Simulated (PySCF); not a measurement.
**Electric field gradients of Au(SPMe3)Br (C[P+](C)(C)[S-]->[Au][Br], C$_{3}$H$_{9}$AuBrPS)**

Geometry:
| atom | x (Å) | y (Å) | z (Å) |
| --- | --- | --- | --- |
| Au1 | -0.782 | -1.606 | -2.502 |
| S2 | -1.091 | -1.920 | -0.195 |
| P3 | -0.148 | -0.226 | 0.350 |
| C4 | -0.937 | 1.279 | -0.271 |
| C5 | -0.166 | -0.117 | 2.157 |
| C6 | 1.585 | -0.157 | -0.166 |
| H7 | -0.428 | 2.171 | 0.123 |
| H8 | -1.991 | 1.277 | 0.042 |
| H9 | -0.896 | 1.272 | -1.369 |
| H10 | 0.346 | 0.794 | 2.498 |
| H11 | -1.209 | -0.109 | 2.502 |
| H12 | 0.336 | -1.003 | 2.573 |
| H13 | 1.622 | -0.149 | -1.265 |
| H14 | 2.098 | -1.059 | 0.196 |
| H15 | 2.071 | 0.744 | 0.238 |
| Br16 | -0.444 | -1.225 | -4.844 |

Method: field gradients with picture change at PBE0/pcSseg-1 (x2c-TZVPall-2c with s functions decontracted on Au, x2c-TZVPall-2c with s functions decontracted on Br, pcSseg-1 with s functions decontracted on S, pcSseg-1 with s functions decontracted on P), 2c X2C, spin–orbit coupling included (SNSO), no solvent, Gaussian nuclear model, PBE0-D3(BJ)/def2-SVP geometry; PySCF 2.14.0.

Quadrupole moments (barn): 197Au 0.547, 79Br 0.313, 33S -0.0678. Density functionals give field gradients at transition metals only roughly, most of all for d10 centres.

**Question.** Give Vzz, the asymmetry η and eQq/h.

**Answer.** 
```tsv
nucleus	atoms	Vzz (au)	η	eQq/h (MHz)
197Au	Au1	-4.867	0.29	-625.5
79Br	Br16	4.592	0.06	337.7
33S	S2	2.202	0.76	-35.1
```

**Question.** Where would the pure NQR of 197Au at Au1 lie?

**Answer.** I = 3/2: ν = ½|eQq/h|(1 + η²/3)^½ = 317 MHz, an estimate for the free molecule; solids mostly lie some per cent lower.

**Question.** What do the heavy atoms' gradients become without picture change?

**Answer.** 
| atoms | with picture change | without |
| --- | --- | --- |
| Au1 | -4.867 | -7.340 |
| Br16 | 4.592 | 4.741 |

Vzz in au. Without picture change the untransformed operator acts on decoupled orbitals, whose amplitude near the nucleus is too large.

Cost: the PySCF run behind this (16 atoms in its input) took 25 min of wall time on one thread of Arm Neoverse V1, with a peak memory of 2.9 GiB. The host was shared with other jobs, which can slow a run.
